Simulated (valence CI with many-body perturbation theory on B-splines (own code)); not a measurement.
Fr LXXV in brief

Computed by valence CI with perturbative core correlation (CI+MBPT): three valence electrons over a frozen Dirac-Fock core [Ne], radial functions for each j: 9 s, 9 p, 8 d, 6 f, 3 g, 1 h, with the one-electron correlation potential Σ1, the two-electron term Σ2, the three-electron term Σ3, Breit, model QED; selected CI, second order for the rest (own B-spline code, finite nucleus).

No measured spectrum was set against this ion. As an estimate, large intervals hold to a few tenths of a per cent, small ones and those within an open d or f shell to about a per cent.

Levels are named by their leading jj configuration (3d3/2^4 stands for four electrons in 3d with j = 3/2), which in mixed levels can hold well under half, so a name can repeat and another be missing.

Rates and lifetimes use the calculated energies. Strong lines usually hold to 10 to 20 %, long lifetimes can be off by a factor of two.

Problem. What is the ground level?

Solution. (3s^2 3p1/2) J=1/2, composition 100 % 3s²3p ²P°, g = 0.638.

Problem. What is the ionisation energy?

Solution. 10070 eV; NIST lists 10070 ± 90 eV (theoretical).

Problem. What are the static dipole polarisabilities of the lowest levels?

Solution. (3s^2 3p1/2) J=1/2 0.00116 bohr³, of which the core gives 2.09e-05.

Problem. Among levels below 160.81 Ry, which E1 lines absorb most strongly from the ground level?

Solution. to (3s^2 3d3/2) J=3/2 at 1.139 nm, f = 0.641; to (3s 3p1/2 3p3/2) J=1/2 at 1.193 nm, f = 0.258; to (3s 3p1/2 3p3/2) J=3/2 at 1.210 nm, f = 0.110.

Problem. Where does the other parity begin?

Solution. At (3s 3p1/2^2) J=1/2, 16.17 Ry.

Problem. How well does LS coupling describe the low levels?

Solution. Among the lowest 20 levels the leading LS term, summed over configurations, holds 59 % on average. For single configurations the figures are 56 % in LS and 92 % in jj coupling. Terms mix most in the J = 3/2 level at 91.96 Ry, where the leading one holds 32 %.

Cost: the run behind this took 27 s of wall time on one thread of Arm Neoverse N1. The host was shared with other jobs, which can slow a run.
